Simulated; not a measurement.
One start relaxed at several levels (unnamed code in def2-TZVP with def2 ECPs; PBE unrestricted, r2SCAN unrestricted, B3LYP (VWN5) unrestricted, PBE0 unrestricted): RuO, multiplicity 1.

```xyz
2

Ru     0.0131    -0.0063    -0.9845
O     -0.0131     0.0063     0.9845
```
Charge 0, spin multiplicity 1.

Bonds are judged by distance (1.2 times the sum of covalent radii, 1.32 for bridging hydrogen, 1.5 where pieces are held stiffly; atoms across a flat four-ring of two O, N, S or halogen bridges, and doubly bridged s-block atoms, are not joined).

The multiplicity alone is fixed; the levels may sit in different spatial states.

```json
[
 {"level": "PBE", "first stationary point": "minimum", "lowering from it (kcal/mol)": "0.0", "final structure": "same bonds", "point group": "C∞v", "O–Ru bonds (Å)": "1.660", "lowest mode (cm⁻¹)": "914", "rough cost (core-s, shared machine)": "100"},
 {"level": "r2SCAN", "first stationary point": "minimum", "lowering from it (kcal/mol)": "0.0", "final structure": "same bonds", "point group": "C∞v", "O–Ru bonds (Å)": "1.654", "lowest mode (cm⁻¹)": "946", "rough cost (core-s, shared machine)": "300"},
 {"level": "B3LYP (VWN5)", "first stationary point": "minimum", "lowering from it (kcal/mol)": "0.0", "final structure": "same bonds", "point group": "C∞v", "O–Ru bonds (Å)": "1.664", "lowest mode (cm⁻¹)": "883", "rough cost (core-s, shared machine)": "200"},
 {"level": "PBE0", "first stationary point": "minimum", "lowering from it (kcal/mol)": "0.0", "final structure": "same bonds", "point group": "C∞v", "O–Ru bonds (Å)": "…", "lowest mode (cm⁻¹)": "…", "rough cost (core-s, shared machine)": "100"}
]
```

### Question
Estimate the withheld PBE0 entries.

### Answer

- PBE0, O–Ru bonds (Å): 1.677
- PBE0, lowest mode (cm⁻¹): 961

Spin–orbit coupling is left out, which matters for heavy atoms.
PBE: At this level the state lies 14.8 kcal/mol above the end found at multiplicity 5.
PBE: With <S²> = 1.60, this M_S = 0 solution mixes singlet and higher spin states and is not a pure singlet.
r2SCAN: At this level the state lies 20.6 kcal/mol above the end found at multiplicity 5.
r2SCAN: With <S²> = 1.73, this M_S = 0 solution mixes singlet and higher spin states and is not a pure singlet.
B3LYP (VWN5): At this level the state lies 18.3 kcal/mol above the end found at multiplicity 5.
B3LYP (VWN5): With <S²> = 1.66, this M_S = 0 solution mixes singlet and higher spin states and is not a pure singlet.
PBE0: At this level the state lies 21.0 kcal/mol above the end found at multiplicity 5.
PBE0: With <S²> = 1.79, this M_S = 0 solution mixes singlet and higher spin states and is not a pure singlet.
